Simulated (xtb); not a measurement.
xtb input:

```bash
xtb mol.xyz --gfn 1 --sp --chrg 1 --uhf 0
```
mol.xyz:
```
5

Si     1.35693360    -0.00146745    -0.04150920
Si    -1.05179259     0.00113746     0.03217480
H     -1.43164850     1.40291342    -0.25629229
H     -1.38277417    -0.43938540     1.40653663
H     -1.45755147    -0.95890811    -1.01956274
```

Q: Predict the final energy.

A: -4.72924 Eh (GFN1-xTB).
